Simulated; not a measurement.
Reactions of C$_{2}$H$_{6}$ClGeN (`[CH3][GeH2][C](=N)Cl`).

Computed with an electronic-structure code on PBE0-D4/def2-TZVP structures; ΔE is electronic, products minus reactants. CCSD(T)/CBS is the MP2 limit (def2-TZVPP, def2-QZVPP) plus CCSD(T) − MP2 in def2-TZVPP, frozen cores. This one scheme is used for every species, atoms too. For atomizations the MP2-based limit and the directly extrapolated one differ by several kJ/mol either way, and by 10 to 25 for some Ge, Se and Sn compounds, so smaller differences from it don't rank the levels. Double bonds are as drawn, so ΔE can hold a change between cis and trans. Functionals use def2-TZVPP. B3LYP here is the variant with VWN-RPA as its local correlation; programs differ in this. Open shells (•) are unrestricted, without spin–orbit coupling. Spin–orbit coupling would lower the free atoms: a little for C, Cl; clearly for Ge. Bonds to Ge are less sure, by a few kJ/mol each and by 10 to 20 or more in all where they break to atoms, as the def2 sets lack core-valence functions. Scalar relativity is left out up to krypton. One conformer a species, not always the lowest.

```json
{"reaction": "`[CH3][GeH2][C](=N)Cl` → `N/C(Cl)=[CH]/[GeH3]`", "CCSD(T)/CBS(def2) (eV)": "?"}
{"reaction": "`[CH3][GeH2][C](=N)Cl` + H–F → `N=C(F)Cl` + `[CH3][GeH3]`", "CCSD(T)/CBS(def2) (eV)": "0.55"}
{"reaction": "`[CH3][GeH2][C](=N)Cl` + `NBO` → `CNBO` + `N=[C](Cl)[GeH3]`", "CCSD(T)/CBS(def2) (eV)": "0.76"}
{"reaction": "`[CH3][GeH2][C](=N)Cl` + CH₃SH → `C[S][GeH2][CH3]` + `N=CCl`", "CCSD(T)/CBS(def2) (eV)": "-0.55"}
{"reaction": "`[CH3][GeH2][C](=N)Cl` + `N=CO` → `[CH3][GeH2]/[N]=C\\O` + `N=CCl`", "CCSD(T)/CBS(def2) (eV)": "-0.04"}
{"reaction": "`[CH3][GeH2][C](=N)Cl` + `C=C=N` → `C=C=NC(=N)Cl` + `[CH3][GeH3]`", "CCSD(T)/CBS(def2) (eV)": "?"}
{"reaction": "`[CH3][GeH2][C](=N)Cl` → 2 C• + Cl• + Ge• + 6 H• + N•", "CCSD(T)/CBS(def2) (eV)": "39.34"}
{"reaction": "`[CH3][GeH2][C](=N)Cl` + CH₃OH → `C[O][GeH2][CH3]` + `N=CCl`", "CCSD(T)/CBS(def2) (eV)": "-0.36"}
{"reaction": "`[CH3][GeH2][C](=N)Cl` → `[CH3][GeH]` + `N=CCl`", "CCSD(T)/CBS(def2) (eV)": "?"}
```

Q: Fill in the missing values. (An estimate is asked.)

A: The calculation gave: `[CH3][GeH2][C](=N)Cl` → `N/C(Cl)=[CH]/[GeH3]`: +0.32 eV; `[CH3][GeH2][C](=N)Cl` + `C=C=N` → `C=C=NC(=N)Cl` + `[CH3][GeH3]`: +0.31 eV; `[CH3][GeH2][C](=N)Cl` → `[CH3][GeH]` + `N=CCl`: +1.66 eV.

Largest T1 diagnostic: 0.015, for `C=C=N`.

Wall times of runs on species here (2 to 12 atoms): PBE0-D4/def2-TZVPP single point (18 runs), 0.15 to 4.9 s each on 2 to 4 threads; PBE0-D4/def2-TZVP relaxation (18 runs), 0.76 to 55 s each on 2 to 4 threads; CCSD(T)/def2-QZVPP single point (7 runs), 0.75 s to 9.2 min each on 2 to 4 threads, plus one NVIDIA H100 GPU for 2 of the runs; MP2/def2-QZVPP single point (10 runs), 6.5 to 45 s each on 2 to 4 threads; CCSD(T)/def2-TZVPP single point (18 runs), 0.25 s to 6.6 min each on 2 to 4 threads; PBE0-D4/def2-TZVP vibrational analysis (16 runs), 1.2 s to 3.5 min each on 2 to 4 threads. They ran on various AMD EPYC, Arm Neoverse and Intel Xeon processors (where recorded). Some hosts and some GPUs were shared, and the program was a development build.
